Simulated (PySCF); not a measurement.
Method: PySCF with PBE0-D3(BJ)/def2-TZVP. All species are isolated molecules in the gas phase. 

Reference species (SMILES): `C=[Si]([SiH3])[SiH3]` (neutral, multiplicity 1).

- HOMO–LUMO gap: 4.92 eV
- HOMO: -6.64 eV

Changed species: `C/[SiH]=[SiH]/[SiH3]`.

Q: Give the shifts of the HOMO–LUMO gap and HOMO.

A: the HOMO–LUMO gap falls by 0.82 eV, to 4.10 eV; the HOMO rises by 0.89 eV, to -5.75 eV.
